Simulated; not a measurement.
Results of a calculation; reference values are marked as such.
Species: N3+. Configuration: 1s1 2s2 2p1 (not the ground configuration). Level of theory: non-relativistic Kohn-Sham, BLYP, spin-polarised, spherical densities, point nucleus; open shells are filled with parallel spins first (a radial shooting solver on a logarithmic mesh with Libxc functionals).

Unscreened Slater integrals over Kohn-Sham orbitals (hartree). They are taken over the spin-up orbitals.

\begin{tabular}{lr}
integral & value \\ \hline
F0(2p,2p) & 1.0044 \\
F2(2p,2p) & 0.47250 \\
F0(2p,2s) & 0.93503 \\
G1(2p,2s) & 0.54764 \\
F0(2p,1s) & 1.3843 \\
G1(2p,1s) & 0.21796 \\
F0(2s,2s) & 0.88948 \\
F0(2s,1s) & 1.2480 \\
G0(2s,1s) & 0.10921 \\
F0(1s,1s) & 4.3153 \\
\end{tabular}

Derived for the open shells (J is the average intra-shell exchange parameter used in DFT+U). 2p: J = F2/5 = 0.09450 hartree.

Time and hardware: the calculation behind this needed 0.06 s of wall time on one thread (processor not recorded).
